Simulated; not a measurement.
The numbers below are computed, except where a source is named.
N4+, 3 electrons, occupied as [He] 2s1 (the NIST ground configuration). Level of theory: scalar-relativistic Kohn-Sham, PBE, spin-polarised, spherical densities, point nucleus; open shells are filled with parallel spins first (a radial shooting solver on a logarithmic mesh with Libxc functionals).

Unscreened Slater integrals over Kohn-Sham orbitals (hartree). They are taken over the spin-up orbitals.

integral     value
F0(2s,2s)  0.86255
F0(2s,1s)   1.2050
G0(2s,1s)  0.10904
F0(1s,1s)   4.1284

Run time: the calculation behind this needed 0.06 s on one thread (processor not recorded).
